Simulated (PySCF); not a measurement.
What went wrong, or what changed?

The sound run of Yb(HCOO)2 (singlet in the valence; each metal's 4f electrons, 14 of them, lie in its core potential, out of spins and levels) uses PySCF 2.14.0, RKS PBE, Yb lcecp-0-SVP with ECP60, O def2-SVP, C def2-SVP, H def2-SVP; non-relativistic Hamiltonian with scalar-relativistic core potentials where named; density fitting; no spin-orbit coupling, grid (50, 194), threshold 1e-8 and 55 cycles at the relaxed geometry. This run, with dm0 from free metal ions and neutral atoms, differs:

```python
mol = gto.M(atom='''
Yb    -0.00000     0.00000     0.00000
O      0.79664     0.79664     2.12529
O     -0.79664    -0.79664     2.12529
C      0.00000    -0.00000     2.72144
H      0.00000    -0.00000     3.84597
O      0.79664    -0.79664    -2.12529
O     -0.79664     0.79664    -2.12529
C     -0.00000     0.00000    -2.72144
H     -0.00000     0.00000    -3.84597''',
    basis={'Yb': 'lcecp-0-SVP', 'O': 'def2-SVP', 'C': 'def2-SVP', 'H': 'def2-SVP'},
    ecp={'Yb': 'lcecp-0-SVP'},
    charge=-3, spin=0)
mf = dft.RKS(mol, xc='PBE')
mf.grids.atom_grid = (50, 194)  # f atoms: unpruned, at least (60, 302)
mf = mf.density_fit()  # fitting sets: Yb AutoAux, O def2-universal-JKFIT, C def2-universal-JKFIT, H def2-universal-JKFIT
mf.conv_tol = 1e-08; mf.max_cycle = 93
mf.kernel(dm0)
```

Question: What was changed, and how did it end?

Answer: The charge was changed. The program refused it. The cycle limit differs too. These settings are unsound on purpose: the numbers aren't the compound's.
```
RuntimeError: Electron number 59 and spin 0 are not consistent
Note mol.spin = 2S = Nalpha - Nbeta, not 2S+1
```

Run from Python with OMP_NUM_THREADS=2; the lines above give its settings.

An lcecp potential fixes the number of 4f electrons, so in runs with it no electron can move into or out of that shell.

Time and hardware: one of the runs behind this, made with PySCF (9 atoms in its input), took 66 s of wall time on 2 threads of Arm Neoverse N1. The host was shared with other jobs.
